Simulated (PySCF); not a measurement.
Isomers of C4H17NSi3, mass 163.067 u with the commonest isotopes. Level of theory: PBE0/pcSseg-1 in PySCF (dipole) on a GFN2-xTB geometry, gas phase. One conformer each, none proved a minimum here; rigid rotors.

**Question.** Order these by rotational constant B, smallest first.
A. `[CH3:1][CH2:2][SiH2:3][Si@@H:4]([CH2:5][CH3:6])[SiH2:7][NH2:8]` with C1–C2–Si3–Si4 178°, C2–Si3–Si4–C5 -179°, Si3–Si4–C5–C6 180°, Si3–Si4–Si7–N8 -70°, Si4–Si7–N8–H -52° and 171°
B. `[CH3:1][N:2]([CH3:3])[SiH2:4][CH2:5][SiH2:6][CH2:7][SiH3:8]` with C1–N2–Si4–C5 -80°, N2–Si4–C5–Si6 179°, Si4–C5–Si6–C7 56°, C5–Si6–C7–Si8 55°
C. `[CH3:1][CH2:2][CH2:3][CH2:4][N:5]([SiH3:6])[SiH2:7][SiH3:8]` with C1–C2–C3–C4 -178°, C2–C3–C4–N5 179°, C3–C4–N5–Si6 83°, C4–N5–Si7–Si8 85°

**Answer.** B (515.0 MHz), A (596.9 MHz), C (707.8 MHz).

**Question.** Order these by out-of-plane moment Σ m c² = (Ia + Ib − Ic)/2, largest first.
A. `[CH3:1][CH2:2][CH2:3][CH2:4][N:5]([SiH3:6])[SiH2:7][SiH3:8]` with C1–C2–C3–C4 -178°, C2–C3–C4–N5 179°, C3–C4–N5–Si6 83°, C4–N5–Si7–Si8 85°
B. `[CH3:1][CH2:2][SiH2:3][Si@@H:4]([CH2:5][CH3:6])[SiH2:7][NH2:8]` with C1–C2–Si3–Si4 178°, C2–Si3–Si4–C5 -179°, Si3–Si4–C5–C6 180°, Si3–Si4–Si7–N8 -70°, Si4–Si7–N8–H -52° and 171°
C. `[CH3:1][N:2]([CH3:3])[SiH2:4][CH2:5][SiH2:6][CH2:7][SiH3:8]` with C1–N2–Si4–C5 -80°, N2–Si4–C5–Si6 179°, Si4–C5–Si6–C7 56°, C5–Si6–C7–Si8 55°
D. `[CH3:1][C:2]([CH3:3])([SiH3:4])[CH2:5][NH:6][SiH2:7][SiH3:8]` with C1–C2–C5–N6 -62°, C2–C5–N6–Si7 125°, C5–N6–Si7–Si8 -168°

**Answer.** A (92.97 u·Å²), D (75.26 u·Å²), B (64.74 u·Å²), C (51.72 u·Å²).

**Question.** Order these by rotational constant C, largest first.
A. `[CH3:1][CH2:2][SiH2:3][Si@@H:4]([CH2:5][CH3:6])[SiH2:7][NH2:8]` with C1–C2–Si3–Si4 178°, C2–Si3–Si4–C5 -179°, Si3–Si4–C5–C6 180°, Si3–Si4–Si7–N8 -70°, Si4–Si7–N8–H -52° and 171°
B. `[CH3:1][N:2]([CH3:3])[SiH2:4][CH2:5][SiH2:6][CH2:7][SiH3:8]` with C1–N2–Si4–C5 -80°, N2–Si4–C5–Si6 179°, Si4–C5–Si6–C7 56°, C5–Si6–C7–Si8 55°
C. `[CH3:1][CH2:2][CH2:3][CH2:4][N:5]([SiH3:6])[SiH2:7][SiH3:8]` with C1–C2–C3–C4 -178°, C2–C3–C4–N5 179°, C3–C4–N5–Si6 83°, C4–N5–Si7–Si8 85°

**Answer.** C (525.9 MHz), A (477.7 MHz), B (440.8 MHz).

```csv
SMILES,point group,Ia (u·Å²),Ib (u·Å²),Ic (u·Å²),κ,μa (D),μb (D),μc (D)
CN(C)[SiH2]C[SiH2]C[SiH3],C1,268.64,981.30,1146.50,-0.90,0.71,0.01,0.51
CCCCN([SiH3])[SiH2][SiH3],C1,432.95,714.05,961.05,-0.43,0.99,0.19,0.25
CC[SiH2][Si@@H](CC)[SiH2]N,C1,340.70,846.63,1057.84,-0.76,1.13,0.22,0.59
CC(C)([SiH3])CN[SiH2][SiH3],C1,249.52,968.25,1067.26,-0.94,0.83,0.25,0.27
```

Cost: 4 timed runs behind this (PBE0/pcSseg-1 NMR shielding; inputs of 25 atoms) took 95 s to 3.4 min of wall time each, on one thread of Arm Neoverse N1 or Intel Xeon at 2.5 GHz. The hosts were shared with other jobs.
